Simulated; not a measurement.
Ionisation ladder of tellurium, from Te I to Te VI. Each ion is in the ground configuration listed by NIST, and IE = E(next ion) - E(this ion). Calculated with a radial shooting solver on a logarithmic mesh with Libxc functionals: scalar-relativistic Kohn-Sham, PBE, spin-unpolarised, spherical densities, finite nucleus; Fermi nuclear charge, rms radius 4.7423 fm.

species      configuration  E (hartree)  IE, Delta-SCF (eV)  -e(HOMO) (eV)  HOMO  <r> HOMO (bohr)  IE, NIST (eV)    kind  error (eV)
Te I     [Kr] 4d10 5s2 5p4  -6794.27307               9.729          5.953    5p             2.67          9.010    exp.      +0.719
Te II    [Kr] 4d10 5s2 5p3  -6793.91553              17.925         13.683    5p             2.48           18.6    exp.      -0.675
Te III   [Kr] 4d10 5s2 5p2  -6793.25679              26.899         22.305    5p             2.34          27.84    exp.      -0.941
Te IV    [Kr] 4d10 5s2 5p1  -6792.26829              36.484         31.608    5p             2.23         37.416    exp.      -0.931
Te V         [Kr] 4d10 5s2  -6790.92751              59.095         53.237    5s             1.87             59    exp.      -0.205
Te VI        [Kr] 4d10 5s1  -6788.75582              71.141         65.054    5s             1.81             69  theory      +2.041

Reference values: NIST Atomic Spectra Database (exp. = measured, semi-emp. = semi-empirical, theory = theoretical value adopted there). Errors are taken from the NIST values before rounding. The ionisation energy per charge of the ion left behind rises most, in proportion, at Te V ([Kr] 4d10 5s2), from 9.121 to 11.819 eV. Against the entries that are not theoretical the mean signed error is -0.4 % and the largest +8.0 %. Spin polarisation and multiplet splitting are left out, so open shells lie too high by an amount that depends on their filling. Spin-orbit splitting is averaged out at the scalar-relativistic level.

Beside tabulated values, note that spin-unpolarised runs miss the spin-polarisation part of the exchange energy of open shells.

Run times: 7 timed runs behind this took 0.1 to 2.7 s of wall time each (median 0.1 s), on one thread (processor not recorded).
